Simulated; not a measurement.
Born–Oppenheimer molecular dynamics of BFH7NSi2 (12 atoms, charge 0, multiplicity 1). It starts at the highest image of a converged band. Of that band: Neighbouring images differ by up to 2.0 eV, so the band resolves the path poorly. A vibrational analysis at the climbing image gives one clearly imaginary mode, 2042i cm⁻¹: a first-order saddle point.

Computed with an electronic-structure code, RHF/cc-pVDZ.

```yaml
ensemble: NVE (velocity Verlet)
time_step: 0.5 fs
steps_asked: 200
starting_velocities_drawn_for: 100 K
seed: 5709
```

Frames 1 fs apart, positions in Å, forces in eV/Å.

Velocities at 85 fs (Å/ps):

```
B 4.08 -2.27 -1.40
Si 1.74 0.25 -4.91
Si -2.75 5.85 7.35
N -0.04 -14.00 8.21
F 1.75 0.10 -7.48
H 6.40 -1.09 -14.24
H -0.05 -12.85 4.00
H 2.69 -10.20 12.03
H -3.28 -5.00 -1.98
H -21.38 16.75 38.30
H -4.88 34.37 -40.38
H -27.52 24.84 -23.72
```

```xyz
12
Properties=species:S:1:pos:R:3:forces:R:3 time_fs=85 energy_less_start_eV=-0.708 T=653
B -1.024 1.241 1.526 0.19 -0.42 0.34
Si -0.877 1.024 -0.485 -0.82 -0.45 -0.04
Si 1.291 0.645 -1.366 0.96 -0.61 0.57
N 0.721 -2.480 0.201 4.23 6.43 2.37
F 1.991 0.115 0.071 -0.02 0.59 -0.52
H -1.327 0.187 2.097 0.21 0.96 0.01
H -0.735 2.270 2.119 -0.30 -0.60 -0.14
H -1.520 -0.296 -0.879 0.03 0.31 0.04
H -1.560 2.060 -1.294 -0.11 0.29 -0.08
H 0.192 -3.064 -0.207 -5.24 -5.68 -3.32
H 1.525 -2.897 0.516 2.71 -1.58 -0.27
H 0.421 -2.196 1.086 -1.86 0.75 1.05
12
Properties=species:S:1:pos:R:3:forces:R:3 time_fs=86 energy_less_start_eV=-0.900 T=795
B -1.020 1.239 1.524 0.18 -0.40 0.10
Si -0.876 1.024 -0.490 -0.92 -0.49 0.12
Si 1.288 0.650 -1.358 0.98 -0.54 0.26
N 0.722 -2.491 0.210 1.15 5.73 0.73
F 1.993 0.115 0.063 0.04 0.50 -0.30
H -1.320 0.190 2.083 0.16 0.74 0.13
H -0.736 2.255 2.123 -0.23 -0.40 -0.04
H -1.517 -0.304 -0.867 0.06 0.36 0.02
H -1.564 2.056 -1.296 -0.12 0.29 -0.11
H 0.145 -3.075 -0.184 -3.84 -4.30 -2.39
H 1.536 -2.872 0.475 3.82 -2.18 0.38
H 0.385 -2.167 1.067 -1.28 0.69 1.10
12
Properties=species:S:1:pos:R:3:forces:R:3 time_fs=87 energy_less_start_eV=-1.289 T=1087
B -1.016 1.236 1.523 0.18 -0.33 -0.24
Si -0.875 1.024 -0.495 -1.02 -0.46 0.26
Si 1.286 0.656 -1.351 0.99 -0.47 -0.07
N 0.724 -2.499 0.220 -2.27 2.02 -0.91
F 1.995 0.116 0.056 0.12 0.41 -0.06
H -1.311 0.200 2.070 0.06 0.37 0.31
H -0.740 2.236 2.126 -0.14 -0.10 0.09
H -1.513 -0.310 -0.855 0.05 0.37 -0.02
H -1.569 2.055 -1.300 -0.10 0.25 -0.10
H 0.064 -3.125 -0.184 0.15 -0.71 0.02
H 1.580 -2.866 0.438 2.26 -1.54 0.32
H 0.338 -2.132 1.059 -0.28 0.19 0.41
12
Properties=species:S:1:pos:R:3:forces:R:3 time_fs=88 energy_less_start_eV=-1.146 T=981
B -1.011 1.233 1.522 0.18 -0.19 -0.61
Si -0.874 1.024 -0.499 -1.12 -0.34 0.38
Si 1.284 0.661 -1.343 0.98 -0.39 -0.40
N 0.725 -2.506 0.229 -3.08 -0.59 -1.21
F 1.996 0.117 0.048 0.20 0.30 0.19
H -1.302 0.214 2.060 -0.05 -0.08 0.50
H -0.745 2.215 2.130 -0.05 0.22 0.23
H -1.510 -0.311 -0.842 0.03 0.32 -0.07
H -1.575 2.057 -1.304 -0.05 0.18 -0.07
H -0.017 -3.183 -0.184 2.75 1.43 1.32
H 1.646 -2.875 0.403 -0.59 -0.39 0.14
H 0.287 -2.096 1.054 0.79 -0.47 -0.40
12
Properties=species:S:1:pos:R:3:forces:R:3 time_fs=89 energy_less_start_eV=-0.697 T=640
B -1.006 1.230 1.520 0.19 -0.02 -0.91
Si -0.873 1.024 -0.504 -1.20 -0.18 0.48
Si 1.282 0.667 -1.336 0.96 -0.29 -0.74
N 0.724 -2.513 0.237 -2.82 -1.76 -1.17
F 1.998 0.117 0.040 0.29 0.19 0.45
H -1.293 0.227 2.055 -0.16 -0.50 0.67
H -0.750 2.197 2.136 0.04 0.49 0.33
H -1.505 -0.310 -0.831 -0.02 0.24 -0.12
H -1.581 2.060 -1.309 0.01 0.09 -0.02
H -0.073 -3.228 -0.172 3.83 2.26 1.68
H 1.707 -2.887 0.370 -2.72 0.45 0.22
H 0.244 -2.063 1.046 1.60 -0.96 -0.87
12
Properties=species:S:1:pos:R:3:forces:R:3 time_fs=90 energy_less_start_eV=-0.413 T=423
B -1.002 1.226 1.517 0.18 0.12 -1.01
Si -0.873 1.023 -0.508 -1.26 0.02 0.56
Si 1.281 0.672 -1.329 0.93 -0.19 -1.07
N 0.720 -2.521 0.244 -2.48 -2.18 -1.28
F 2.000 0.118 0.033 0.38 0.07 0.70
H -1.285 0.235 2.057 -0.21 -0.76 0.73
H -0.755 2.184 2.145 0.09 0.63 0.35
H -1.501 -0.306 -0.821 -0.08 0.12 -0.18
H -1.587 2.064 -1.314 0.08 0.00 0.04
H -0.092 -3.252 -0.145 4.06 2.42 1.59
H 1.742 -2.896 0.339 -3.71 0.87 0.43
H 0.216 -2.040 1.030 2.03 -1.12 -0.89
12
Properties=species:S:1:pos:R:3:forces:R:3 time_fs=91 energy_less_start_eV=-0.523 T=506
B -0.997 1.223 1.514 0.13 0.18 -0.85
Si -0.873 1.023 -0.513 -1.31 0.20 0.63
Si 1.280 0.677 -1.322 0.90 -0.08 -1.39
N 0.715 -2.530 0.250 -2.04 -2.15 -1.50
F 2.003 0.119 0.026 0.47 -0.04 0.95
H -1.280 0.237 2.065 -0.19 -0.77 0.65
H -0.760 2.176 2.158 0.10 0.59 0.25
H -1.498 -0.302 -0.812 -0.14 0.00 -0.23
H -1.593 2.068 -1.319 0.14 -0.08 0.10
H -0.073 -3.253 -0.102 3.62 2.05 1.19
H 1.742 -2.897 0.313 -3.72 0.99 0.66
H 0.207 -2.028 1.006 2.04 -0.90 -0.47
12
Properties=species:S:1:pos:R:3:forces:R:3 time_fs=92 energy_less_start_eV=-0.886 T=780
B -0.992 1.220 1.509 0.04 0.14 -0.44
Si -0.874 1.023 -0.517 -1.33 0.35 0.70
Si 1.280 0.682 -1.316 0.85 0.03 -1.68
N 0.708 -2.541 0.256 -1.16 -1.27 -1.62
F 2.005 0.120 0.019 0.56 -0.16 1.18
H -1.276 0.231 2.079 -0.09 -0.53 0.43
H -0.763 2.174 2.172 0.07 0.42 0.06
H -1.496 -0.297 -0.805 -0.19 -0.12 -0.28
H -1.597 2.072 -1.323 0.18 -0.14 0.14
H -0.020 -3.235 -0.048 2.10 0.74 0.37
H 1.707 -2.888 0.292 -2.68 0.82 0.83
H 0.217 -2.023 0.977 1.66 -0.28 0.31
12
Properties=species:S:1:pos:R:3:forces:R:3 time_fs=93 energy_less_start_eV=-0.991 T=855
B -0.987 1.217 1.504 -0.07 0.04 0.11
Si -0.875 1.023 -0.521 -1.34 0.42 0.75
Si 1.279 0.687 -1.310 0.81 0.14 -1.95
N 0.701 -2.553 0.260 0.34 1.47 -1.33
F 2.008 0.121 0.013 0.63 -0.27 1.39
H -1.273 0.220 2.098 0.04 -0.16 0.13
H -0.766 2.176 2.188 0.03 0.16 -0.19
H -1.496 -0.293 -0.802 -0.23 -0.20 -0.31
H -1.599 2.074 -1.325 0.20 -0.16 0.16
H 0.052 -3.211 0.009 -1.18 -2.28 -0.96
H 1.648 -2.871 0.280 -0.21 0.23 0.92
H 0.244 -2.022 0.951 0.98 0.60 1.27
12
Properties=species:S:1:pos:R:3:forces:R:3 time_fs=94 energy_less_start_eV=-0.580 T=551
B -0.981 1.214 1.500 -0.18 -0.06 0.66
Si -0.877 1.023 -0.524 -1.34 0.41 0.81
Si 1.279 0.692 -1.305 0.76 0.24 -2.17
N 0.694 -2.563 0.263 0.90 5.36 -0.95
F 2.011 0.122 0.008 0.69 -0.38 1.57
H -1.270 0.207 2.118 0.17 0.21 -0.18
H -0.768 2.179 2.201 0.00 -0.08 -0.42
H -1.498 -0.292 -0.801 -0.24 -0.23 -0.32
H -1.600 2.074 -1.327 0.20 -0.14 0.15
H 0.112 -3.209 0.058 -4.76 -5.90 -2.00
H 1.587 -2.853 0.276 3.50 -0.70 0.93
H 0.279 -2.014 0.938 0.31 1.26 1.94
12
Properties=species:S:1:pos:R:3:forces:R:3 time_fs=95 energy_less_start_eV=-0.571 T=545
B -0.977 1.212 1.496 -0.28 -0.15 1.09
Si -0.879 1.023 -0.527 -1.33 0.31 0.86
Si 1.280 0.697 -1.301 0.72 0.32 -2.35
N 0.687 -2.570 0.266 -1.56 5.15 -1.53
F 2.015 0.123 0.003 0.73 -0.46 1.71
H -1.265 0.197 2.136 0.26 0.49 -0.43
H -0.770 2.182 2.211 -0.02 -0.26 -0.60
H -1.503 -0.292 -0.803 -0.22 -0.20 -0.32
H -1.598 2.074 -1.326 0.17 -0.09 0.12
H 0.130 -3.261 0.088 -4.13 -5.06 -1.26
H 1.559 -2.841 0.281 5.67 -1.21 0.85
H 0.318 -1.995 0.942 -0.03 1.17 1.86
12
Properties=species:S:1:pos:R:3:forces:R:3 time_fs=96 energy_less_start_eV=-1.025 T=883
B -0.972 1.208 1.493 -0.36 -0.20 1.33
Si -0.882 1.023 -0.530 -1.31 0.12 0.92
Si 1.280 0.703 -1.297 0.69 0.37 -2.46
N 0.680 -2.574 0.267 -2.75 1.05 -2.02
F 2.018 0.123 -0.001 0.76 -0.52 1.79
H -1.258 0.191 2.150 0.32 0.64 -0.59
H -0.773 2.182 2.215 -0.02 -0.33 -0.69
H -1.509 -0.295 -0.808 -0.18 -0.12 -0.30
H -1.595 2.072 -1.325 0.12 -0.01 0.07
H 0.110 -3.359 0.106 -0.80 -0.62 0.19
H 1.582 -2.840 0.294 3.56 -0.65 0.68
H 0.357 -1.965 0.964 -0.04 0.26 1.07
```

Of the whole run (100 fs, mean temperature of the second half 744 K): The conserved energy stayed within 1.3 meV per atom of its start (net change 0.2 meV per atom), so the integration is sound. The kinetic energy rose, since the run started high on the potential surface and went downhill. It ends in pieces (BFH4Si2 + H3N), so much of that is their flight and rotation, not heat. A run of 0.1 ps of so small a system gives no equilibrium averages. The orbitals stay closed-shell, which can raise the energy where a bond breaks towards radicals; this wasn't checked here.

The run took 6.1 min on 2 threads of Intel(R) Xeon(R) CPU @ 2.60GHz (Ice Lake), on a shared host, peak memory 0.26 GiB.
